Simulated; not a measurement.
The numbers below are computed, except where a source is named.
The plutonium ion Pu56+, 38 electrons, occupied as [Kr] 5s2 (not the ground configuration).

Level of theory: Dirac Kohn-Sham, BLYP, spin-unpolarised, spherical densities, finite nucleus; Fermi nuclear charge, rms radius 5.8948 fm (a radial shooting solver on a logarithmic mesh with Libxc functionals).

Energy parts (hartree):
part                       energy
total                 -27163.1015
kinetic                34213.0559
electron-nucleus      -65963.9495
Hartree                 4956.6834
exchange-correlation    -368.8913

Orbitals (lengths in bohr, moments of r in powers of bohr):
orbital  occ.  eigenvalue (hartree)  <1/r>  small-component weight
1s1/2       2             -4596.255  127.3                1.34e-01
2s1/2       2             -960.5999  32.38                3.17e-02
2p1/2       2             -932.3101  32.36                3.19e-02
2p3/2       4             -775.4816  23.39                2.68e-02
3s1/2       2             -326.8496  11.93                1.12e-02
3p1/2       2             -314.1813  11.85                1.12e-02
3p3/2       4             -276.6306  9.475                9.73e-03
3d3/2       4             -257.0212  9.354                9.56e-03
3d5/2       6             -249.3959  8.887                9.20e-03
4s1/2       2             -153.8938  5.679                5.01e-03
4p1/2       2             -148.2288  5.602                4.93e-03
4p3/2       4             -135.5929  4.776                4.46e-03
5s1/2       2             -88.79345  3.256                2.74e-03

The highest occupied level is 5s1/2 at -2416.2 eV. The density falls to 0.001 e/bohr^3 at r = 1.03 bohr. The electron density at the nucleus is 7.288e+06 e/bohr^3.

Run time: the run behind this needed 0.07 s of wall time on one thread (processor not recorded).
